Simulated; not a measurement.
The gradient vanishes at this geometry of [disilylmethane]+.

```xyz
11

Si     1.2897     0.8138     0.0378
C      0.2712    -0.8559    -0.1518
Si    -1.5203    -0.0862     0.0913
H      2.5751     0.0327    -0.1719
H      0.9734     1.7536    -1.0645
H      1.1430     1.3698     1.4044
H      0.5169    -1.5761     0.6397
H      0.3938    -1.2978    -1.1495
H     -1.8467     0.8507    -1.0105
H     -1.6769     0.4662     1.4582
H     -2.1193    -1.4708    -0.0832
```
Charge +1, spin multiplicity 2.

Task: A frequency calculation with PBE/def2-TZVP, unrestricted follows. What does it show?

Result: First-order saddle, 107i cm⁻¹. Modes (cm⁻¹): 107i, 158, 175, 372, 442, 457, 474, 525, 686, 688, 762, 777, 797, 815, 818, 835, 907, 911, 1345, 1996, 2022, 2229, 2235, 2257, 2262, 3025, 3106. The lowest imaginary mode moves mainly H11, H4, H9, H5, H6. Stepping along it and relaxing lowers the energy by 0.47 kcal/mol: the bonds are kept (that point against this one: another conformation, H–Si–C–Si torsions 43/85/157° against 65/180°), and the point group is then C2 (minimum). At the final point <S²> = 0.75.
